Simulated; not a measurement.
Results of a calculation; reference values are marked as such.
Fr85+, 2 electrons, occupied as [He]. Level of theory: non-relativistic Kohn-Sham, LB94 model potential, spin-polarised, spherical densities, point nucleus; relativity is left out, which matters for an element this heavy (a radial shooting solver on a logarithmic mesh with Libxc functionals).

Radial electron density D(r) = 4 pi r^2 rho(r):

| r (bohr) | D(r) (e/bohr) |
|---|---|
| 0.0007715 | 2.719 |
| 0.0009349 | 3.880 |
| 0.001124 | 5.425 |
| 0.001362 | 7.642 |
| 0.00165 | 10.67 |
| 0.001999 | 14.74 |
| 0.002422 | 20.11 |
| 0.002911 | 26.69 |
| 0.003528 | 35.20 |
| 0.004274 | 45.39 |
| 0.005179 | 56.94 |
| 0.006275 | 69.10 |
| 0.007543 | 80.11 |
| 0.00914 | 89.14 |
| 0.01107 | 93.56 |
| 0.01342 | 91.48 |
| 0.01626 | 82.09 |
| 0.01954 | 67.15 |
| 0.02368 | 48.17 |
| 0.02869 | 29.71 |
| 0.03477 | 15.26 |
| 0.04212 | 6.276 |
| 0.05104 | 1.973 |
| 0.06135 | 0.4799 |
| 0.07434 | 0.07474 |
| 0.09007 | 0.007243 |
| 0.1091 | 0.0003951 |

D(r) has 1 maximum, at r = 0.0115 bohr.

The run behind this needed 0.07 s (wall time) on one thread (processor not recorded).
